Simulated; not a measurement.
Species: Pa5+. Configuration: [Xe] 4f14 5d10 5f1 6s1 6p6 (not the ground configuration).

Method: non-relativistic Kohn-Sham, PBE, spin-polarised, spherical densities, point nucleus; open shells are filled with parallel spins first (spin-orbit coupling, left out, can overturn this in heavy ions); relativity is left out, which matters for an element this heavy; computed with a radial shooting solver on a logarithmic mesh with Libxc functionals.

Energy parts (eV):
part                       energy
total                  -680441.35
kinetic                 680305.86
electron-nucleus      -1609611.37
Hartree                 260445.59
exchange-correlation    -11581.43

Orbitals (lengths in bohr, moments of r in powers of bohr):
orbital  occ.  eigenvalue (eV)   <1/r>       <r^4>
1s up       1        -98246.73   90.44   3.426e-07
1s down     1        -98246.68   90.44   3.426e-07
2s up       1        -17038.53   21.43  0.00005373
2s down     1        -17038.49   21.43  0.00005373
2p up       3        -16478.99   21.48  0.00003333
2p down     3        -16478.95   21.48  0.00003333
3s up       1        -4313.937   8.428    0.001736
3s down     1        -4313.763   8.428    0.001736
3p up       3        -4041.149   8.392    0.001508
3p down     3        -4040.985   8.392    0.001508
3d up       5        -3531.632   8.342   0.0009657
3d down     5        -3531.507   8.342   0.0009657
4s up       1        -1118.518   3.805     0.03397
4s down     1        -1118.407   3.805     0.03397
4p up       3        -993.2856   3.728     0.03508
4p down     3        -993.1690   3.728     0.03507
4d up       5        -760.0763   3.575     0.03685
4d down     5        -759.9459   3.575     0.03684
4f up       7        -437.8043   3.332     0.03888
4f down     7        -437.6319   3.332     0.03883
5s up       1        -284.1600   1.756      0.6087
5s down     1        -283.4822   1.758      0.6060
5p up       3        -236.1890   1.667      0.7413
5p down     3        -235.4574   1.670      0.7371
5d up       5        -152.6570   1.469       1.225
5d down     5        -151.7764   1.473       1.214
5f up       1         -59.1507   1.044       5.507
5f down     0         -57.9370   1.047       5.553
6s up       1         -82.8586  0.7935       11.99
6s down     0         -81.4581  0.7899       12.24
6p up       3         -68.1039  0.7242       17.16
6p down     3         -66.8379  0.7186       17.66

The highest occupied level is 5f up at -59.151 eV. The configuration is held as typed, so some empty levels lie below it. Summed over all electrons, <r^2> = 45.99 bohr^2, which gives a Langevin (diamagnetic) susceptibility term of -36.4 x 10^-6 cm^3/mol. The electron density at the nucleus is 5.437e+05 e/bohr^3. Virial ratio -V/T = 2.00020. The spin density at the nucleus is 88.64 e/bohr^3 (1s 0.17, 2s 0.01, 3s -0.11, 4s 0.04, 5s -0.85, 6s 89.38).

The run behind this took 0.18 s of wall time on one thread (processor not recorded).
